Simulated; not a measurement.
The structure below was handed to an optimiser as a first guess. Ge2Se3, start arrangement: square pyramid, atoms in the order Se-Se-Ge-Ge-Se.

```xyz
5

Se     1.6993     0.0000    -0.3413
Se     0.0000     1.6993    -0.3413
Ge    -1.6993     0.0000    -0.3413
Ge     0.0000    -1.6993    -0.3413
Se     0.0000     0.0000     1.3650
```
Charge 0, spin multiplicity 1.

Problem. Describe the outcome of relaxing it with B3LYP (VWN5)-D3(BJ)/def2-TZVP, restricted.

Solution. After 14 energy evaluations the energy has fallen by 4.83 eV and the atoms rearrange to a network that is planar, 5 bonds (2 Ge with 2 neighbours, 3 Se with 2 neighbours). Against the start: No longer counted as bonds: Se1–Se5 (2.41 → 3.71 Å), Se2–Se5 (2.41 → 3.71 Å), Ge3–Ge4 (2.40 → 4.01 Å). The end point (C2v): not tested (no Hessian).

Final geometry:
```xyz
5

Se     1.7164     0.0397    -0.9882
Se     0.0398     1.7164    -0.9882
Ge    -1.7630     1.0716     0.3891
Ge     1.0714    -1.7631     0.3890
Se    -1.0646    -1.0646     1.1981
```

The multiplicity was held at 1; other spin states were not compared, and one may lie lower. Bonds are judged by distance (1.2 times the sum of covalent radii, 1.32 for bridging hydrogen, 1.5 where pieces are held stiffly; atoms across a flat four-ring of two O, N, S or halogen bridges, and doubly bridged s-block atoms, are not joined).
